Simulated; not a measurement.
Saddle point of CH₄BFO, closed shell (CH₄BFO ([CH3][B]([OH])[F]) → CH₃BO ([CH3][B][O]) + HF; bonds formed: F2–H4; bonds broken: B1–F2, O3–H4), PBE0-D4/def2-TZVP structure:

```csv
atom,x (Å),y (Å),z (Å)
B1,-0.4218,0.0421,-0.3686
F2,0.6018,-0.8665,-1.5035
O3,-1.3550,0.1243,-1.2113
H4,-0.3983,-0.5564,-1.8477
C5,0.2613,0.2738,0.9828
H6,-0.3943,0.8310,1.6534
H7,1.1898,0.8329,0.8477
H8,0.5165,-0.6811,1.4475
```

Energies are electronic, without zero-point energy. Barriers and step energies count from the start structure reached by relaxing down the imaginary mode; all methods use the PBE0-D4 structures, on which another method's saddle can fall below an end. Program: an electronic-structure code. Basis: def2-TZVPP, with def2-QZVPP for the basis limit. Cores are frozen in the correlated methods. B3LYP uses VWN-RPA correlation. Extrapolation: Hartree–Fock as exp(−7.88 √X), correlation as X^−2.97.

```csv
method,barrier (eV),step energy (eV)
SPW92,2.119,1.776
PBE-D4,2.158,1.513
BLYP-D4,2.196,1.375
r2SCAN-D4,2.354,1.675
B97M-V,2.525,1.672
PBE0-D4,2.414,1.660
B3LYP-D4,2.401,1.520
r2SCAN0-D4,2.525,1.759
BHLYP-D4,2.684,1.695
CAM-B3LYP-D4,?,1.618
wB97X-V,2.461,1.666
wB97M-V,2.411,1.625
B2PLYP,?,1.504
PBE-QIDH,2.524,1.686
RPA on PBE,?,1.530
HF,3.061,1.740
MP2,2.402,1.507
CCSD,2.601,1.617
CCSD(T),2.482,1.571
```

Q: Fill in the withheld barriers. (To be estimated.)

A: Computed: CAM-B3LYP-D4 2.458; RPA on PBE 2.418; B2PLYP 2.416 eV. Each is the energy of the saddle less that of the start structure, by the same method.

For comparison, the barrier by CCSD(T) at an estimated basis limit (MP2 extrapolated from triple and quadruple zeta, plus CCSD(T) − MP2 in triple zeta) is 2.481 eV.

T1 diagnostic: at most 0.015.

Labels in which every atom is bracketed show which atoms are joined, not bond orders.

For scale, one of the runs: CCSD(T)/def2-TZVPP, 180 basis functions, launched by `dft run in.yaml --threads 2 --pin off --events-out ev --progress --plain --max-ram 4352MiB`. Hardware: 2 CPU threads of an Arm Neoverse V1, shared host. Wall time 51 s; peak host memory 1.9 GiB.
